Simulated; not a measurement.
Question: These are the eigenvalues of the occupied orbitals of an atom or ion with whole-number occupations (hartree). All-electron calculation, Dirac Kohn-Sham, PBE, spin-unpolarised, spherical densities, point nucleus. Program: a radial shooting solver on a logarithmic mesh with Libxc functionals.

1s1/2: -7091.415
2s1/2: -1441.234
2p1/2: -1395.156
2p3/2: -994.2870
3s1/2: -385.5797
3p1/2: -365.3454
3p3/2: -268.3848
3d3/2: -240.3163
3d5/2: -223.8769
4s1/2: -109.9572
4p1/2: -100.4951
4p3/2: -72.89042
4d3/2: -59.25189
4d5/2: -54.82920
4f5/2: -36.93062
4f7/2: -35.63058
5s1/2: -28.45606
5p1/2: -24.32611
5p3/2: -16.44074
5d3/2: -10.73427
5d5/2: -9.62740
6s1/2: -5.16400
6p1/2: -3.70459
5f5/2: -2.91344
5f7/2: -2.68159
6p3/2: -2.07445
6d3/2: -0.50070
7s1/2: -0.44208
6d5/2: -0.37726
7p1/2: -0.16764
7p3/2: -0.06251

Which element is it, and in what charge state? The configuration may be excited. Open shells, if any, are shared by 2j + 1.

Answer: Z = 112, copernicium, charge 0: Cn in [Rn] 5f14 6d9 7s2 7p1. The list shows which subshells hold electrons but not how many an open one holds; the 1s level, -7091.4 hartree, gives Z - s = 119.1 by -(Z - s)^2/2, which with screening and relativity narrows Z to a few neighbours, and the depths of the outer levels then fix element, charge and occupations together.

Cost: the run behind this needed 0.24 s (wall time) on one thread of Arm Neoverse V2. The host was shared, so the time is rough.
